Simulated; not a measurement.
Reactions of CH$_{7}$BSn (`[BH2][SnH2][CH3]`).

Gas-phase electronic energies from the program, PBE0-D4/def2-TZVP geometries. CBS: MP2 limit from def2 TZ/QZ plus the TZ coupled-cluster correction, frozen cores. This one scheme is used for every species. Functionals use def2-TZVPP. Elements past krypton have def2 core potentials. For Ge, Sn outer-core shells are correlated without core-valence functions, which leaves a few kJ/mol of doubt a bond. Scalar relativity is left out up to krypton. Each species was taken in one conformer, which may not be the lowest.

```csv
reaction,CCSD(T)/CBS(def2) (kJ/mol)
`[BH2][SnH2][CH3]` + `N=C[O][AlH2]` → `[CH3][SnH2][O]C=N` + `[BH2][AlH2]`,116
`[BH2][SnH2][CH3]` + `CS[SiH2]O` → `BO[SiH2]SC` + `[CH3][SnH3]`,?
`[BH2][SnH2][CH3]` + `C[S][GeH2][SiH3]` → `C[S][SnH2][CH3]` + `[BH2][GeH2][SiH3]`,-28
`[BH2][SnH2][CH3]` + `[OH][AlH2]` → `[CH3][SnH2][O][AlH2]` + BH₃,-48
`[BH2][SnH2][CH3]` + `NB(O)Cl` → `[BH2][SnH2][OH]` + `CB(N)Cl`,73
`[BH2][SnH2][CH3]` + `CCBB[SiH3]` → `[CH3][SnH2][BH][SiH3]` + `BBCC`,1
`[BH2][SnH2][CH3]` + `C=CF` → `[CH3][SnH2]/[CH]=C\F` + BH₃,?
`[BH2][SnH2][CH3]` + `N=CO` → `BN=CO` + `[CH3][SnH3]`,?
`[BH2][SnH2][CH3]` + H₂O → `[BH2][SnH2][OH]` + CH₄,-37
`[BH2][SnH2][CH3]` + `CC(N)=O` → `BNC(C)=O` + `[CH3][SnH3]`,-130
```

Q: Fill in the missing values. (Estimate.)

A: the program gave: `[BH2][SnH2][CH3]` + `CS[SiH2]O` → `BO[SiH2]SC` + `[CH3][SnH3]`: -146.0 kJ/mol; `[BH2][SnH2][CH3]` + `C=CF` → `[CH3][SnH2]/[CH]=C\F` + BH₃: -4.9 kJ/mol; `[BH2][SnH2][CH3]` + `N=CO` → `BN=CO` + `[CH3][SnH3]`: -115.8 kJ/mol.

Largest T1 diagnostic: 0.015, for `BN=CO`.

Wall-clock times of runs on species here (3 to 15 atoms): PBE0-D4/def2-TZVPP single point (27 runs), 0.2 to 9 s each on 2 to 4 threads; CCSD(T)/def2-TZVPP single point (27 runs), 0.3 s to 12 min each on 2 to 4 threads, plus one NVIDIA H100 GPU for one of the runs. They ran on various AMD EPYC, Arm Neoverse and Intel Xeon processors (where recorded). Some hosts and some GPUs were shared with other jobs. The program was a development build.
